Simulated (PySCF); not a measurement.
How do the members of this family differ from one of them?

PySCF, PBE0/def2-SVPD, density fitting, gas phase; each molecule at its own PBE0-D3(BJ)/def2-SVP geometry, one conformer. Singlet excitations by full TDDFT with frozen cores, triplets by Tamm–Dancoff TDDFT and ionisation energies by ΔSCF, from the lowest of the holes tried. 

Reference: `[CH3][Ga]1[CH2]CC[CH2]1`, with HOMO energy -6.63 eV, LUMO energy -0.61 eV, lowest singlet excitation 4.55 eV, lowest triplet excitation 4.23 eV, mean polarisability 87.0 au and vertical ionisation energy 8.49 eV.

Changes against it:

```tsv
molecule	Δ HOMO energy (eV)	Δ LUMO energy (eV)	Δ lowest singlet excitation (eV)	Δ lowest triplet excitation (eV)	Δ mean polarisability (au)	Δ vertical ionisation energy (eV)
CC[O][Ga]1[CH2]CC[CH2]1	-0.16	+0.27	+0.44	+0.46	+15.0	+0.08
[Br][Ga]1[CH2]CC[CH2]1	-0.45	-0.45	+0.03	+0.06	+9.9	+0.37
C=C[CH2][Ga]1[CH2]CC[CH2]1	+0.03	-0.15	+0.08	-0.53	+25.7	-0.19
```

Rows whose labels were lost:

```tsv
row	Δ HOMO energy (eV)	Δ LUMO energy (eV)	Δ lowest singlet excitation (eV)	Δ lowest triplet excitation (eV)	Δ mean polarisability (au)	Δ vertical ionisation energy (eV)
P	-0.12	-0.19	-0.05	-0.04	+28.2	+0.03
Q	-0.02	+0.01	+0.07	+0.08	+20.3	-0.06
```

**Question.** Which row belongs to which of `[SiH3][CH2][Ga]1[CH2]CC[CH2]1` and `C1C[CH2][Ga]([CH]2CC2)[CH2]1`?

**Answer.** P = `[SiH3][CH2][Ga]1[CH2]CC[CH2]1` and Q = `C1C[CH2][Ga]([CH]2CC2)[CH2]1`. P and Q are told apart most clearly by the mean polarisability (+28.2 against +20.3 au).

**Question.** Which row has the smallest HOMO–LUMO gap and which the largest, and does the HOMO or the LUMO shift more there?

**Answer.** Smallest, counted from the reference: `C=C[CH2][Ga]1[CH2]CC[CH2]1`, -0.18 eV (HOMO +0.03, LUMO -0.15), the larger shift being that of the LUMO. Largest: `CC[O][Ga]1[CH2]CC[CH2]1`, +0.43 eV (HOMO -0.16, LUMO +0.27), the larger shift being that of the LUMO.

Timing: 6 timed runs behind this (TDDFT PBE0/def2-SVPD; inputs of 14 to 21 atoms) took 73 s to 8.9 min of wall time each (median 5.8 min), on one thread of various AMD EPYC and Arm Neoverse processors (where recorded). Some hosts were shared with other jobs.
